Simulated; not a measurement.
**Telling isomers of Cl2H2NSi2 apart by their spectra**

These gas-phase data were calculated for one isomer of Cl2H2NSi2 at B3LYP-D3(BJ)/def2-SVP (harmonic, unscaled wavenumbers; equilibrium rotational constants with average atomic masses):

| Property | Result |
| --- | --- |
| rotational constants | 6, 0.6713, 0.6322 GHz |
| all wavenumbers above 1500 cm⁻¹ | 3514, 2171 |

Candidates:

(1) `[H]/[Si]=N/[SiH](Cl)Cl`, a doublet
(2) `Cl[Si]N[SiH]Cl`, a doublet

**Question.** Which candidate do the data belong to?

**Answer.** Candidate (2). The band at 3514 cm⁻¹ lies where the N–H stretch is expected; (1) has no mode between 3250 and 3800 cm⁻¹.

The same quantities for all candidates:

```tsv
	rotational constants (GHz)	wavenumbers above 1500 cm⁻¹	E above the lowest, B3LYP-D3(BJ)/def2-SVP (kcal/mol)
(1)	2.273, 1.327, 0.9125	2292, 1966	7.6
(2)	6, 0.6713, 0.6322	3514, 2171	0.0
```

Harmonic stretches to hydrogen usually lie a few per cent above observed fundamentals. Each candidate is one conformer. Open shells are spin-unrestricted. Programs: an electronic-structure code.

Timing: 4 timed runs behind this (inputs of 7 atoms) took 60 s to 1.8 min of wall time each, on 2 threads of Arm Neoverse V2. Launch command: `dft run input.yaml --threads 2 --pin off --max-ram 4350MiB --events-out events.jsonl --progress --plain --runs-dir runs`. The hosts were shared with other jobs. The program was a development build.
